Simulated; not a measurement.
Reactions of GeH7NOSi2, SMILES `[OH][Ge][N]([SiH3])[SiH3]`.

Isolated molecules relaxed with PBE0-D4/def2-TZVP; ΔE leaves out vibrations. CCSD(T)/CBS is the MP2 limit (def2-TZVPP, def2-QZVPP) plus CCSD(T) − MP2 in def2-TZVPP, frozen cores. This one scheme is used for every species, atoms too. For atomizations the MP2-based limit and the directly extrapolated one differ by several kJ/mol either way, and by 10 to 25 for some Ge, Se and Sn compounds, so smaller differences from it don't rank the levels. Functionals use def2-TZVPP. No spin–orbit coupling; open shells (•) take unrestricted orbitals. Spin–orbit coupling would lower the free atoms: a little for O, Si; clearly for Ge. Bonds to Br, Ge, Se are less sure, by a few kJ/mol each and by 10 to 20 or more in all where they break to atoms, as the def2 sets lack core-valence functions. Scalar relativity is left out up to krypton. One conformer a species, not always the lowest.

| reaction | CCSD(T)/CBS(def2) (kJ/mol) |
| --- | --- |
| `[OH][Ge][N]([SiH3])[SiH3]` + H₂O → `[OH][Ge][OH]` + `[SiH3]N[SiH3]` | -8 |
| `[OH][Ge][N]([SiH3])[SiH3]` + HBr → `[OH][Ge][Br]` + `[SiH3]N[SiH3]` | -65 |
| `[OH][Ge][N]([SiH3])[SiH3]` + NH₃ → `[NH2][Ge][N]([SiH3])[SiH3]` + H₂O | 19 |
| `[OH][Ge][N]([SiH3])[SiH3]` → Ge• + 7 H• + N• + O• + 2 Si• | ? |
| `[OH][Ge][N]([SiH3])[SiH3]` + `CSC` → `C[S][Ge][OH]` + `CN([SiH3])[SiH3]` | 15 |
| `[OH][Ge][N]([SiH3])[SiH3]` + H–F → `[F][Ge][N]([SiH3])[SiH3]` + H₂O | ? |
| `[OH][Ge][N]([SiH3])[SiH3]` + H₂ → `[SiH3][N]([SiH3])[GeH]` + H₂O | ? |
| `[OH][Ge][N]([SiH3])[SiH3]` + H₂ → `[OH][GeH]` + `[SiH3]N[SiH3]` | 77 |
| `[OH][Ge][N]([SiH3])[SiH3]` + `[CH3][GeH2][SeH]` → `[SiH3][N]([SiH3])[GeH]` + `[CH3][GeH]([OH])[SeH]` | 52 |
| `[OH][Ge][N]([SiH3])[SiH3]` + CH₃OH → `C[O][Ge][OH]` + `[SiH3]N[SiH3]` | -20 |

Problem. Fill in the missing values. (An estimate is asked.)

Solution. The program gave: `[OH][Ge][N]([SiH3])[SiH3]` → Ge• + 7 H• + N• + O• + 2 Si•: +3915.5 kJ/mol; `[OH][Ge][N]([SiH3])[SiH3]` + H–F → `[F][Ge][N]([SiH3])[SiH3]` + H₂O: -40.0 kJ/mol; `[OH][Ge][N]([SiH3])[SiH3]` + H₂ → `[SiH3][N]([SiH3])[GeH]` + H₂O: +70.2 kJ/mol.

Largest T1 diagnostic: 0.016, for `[OH][GeH]`.

Wall-clock times of runs on species here (2 to 13 atoms): PBE0-D4/def2-TZVPP single point (20 runs), 0.05 to 7.5 s each on 2 to 8 threads; CCSD(T)/def2-TZVPP single point (20 runs), 0.1 s to 8.5 min each on 2 to 8 threads, plus one NVIDIA H100 GPU for 3 of the runs; PBE0-D4/def2-TZVP relaxation (20 runs), 0.15 to 87 s each on 2 to 8 threads, plus one NVIDIA H100 GPU for one of the runs; PBE0-D4/def2-TZVP vibrational analysis (17 runs), 0.15 s to 4.2 min each on 2 to 8 threads. They ran on various AMD EPYC, Arm Neoverse and Intel Xeon processors (where recorded). Some hosts and some GPUs were shared, so the times are rough. The program was a development build.
